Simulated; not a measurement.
Problem. All-electron calculation, scalar-relativistic Kohn-Sham, LDA (Slater exchange, Perdew-Wang correlation), spin-polarised, spherical densities, finite nucleus; open shells are filled with parallel spins first (spin-orbit coupling, left out, can overturn this in heavy ions); Fermi nuclear charge, rms radius of each element as measured or else 0.836 A^(1/3) + 0.57 fm. Program: a radial shooting solver on a logarithmic mesh with Libxc functionals. Response by self-consistent Sternheimer equations with the Hartree and adiabatic LDA kernel, the relativistic mass of each level held fixed and spin-orbit coupling left out. For heavy and open-shell atoms this level of theory can miss by tens of per cent. Rank Au+, Pr, F, Pu, N, Np, Al2+, Rb, Br2+ (NIST ground configurations) by static dipole polarisability, largest first.

Solution. Rb 280.2, Pr 197.9, Pu 142.1, Np 139.7, Au+ 14.24, Al2+ 12.49, N 8.191, Br2+ 8.182, F 4.212 bohr^3.

Cost: 9 timed runs behind this took 0.33 to 7.9 s of wall time each (median 1.6 s), on one thread (processor not recorded).
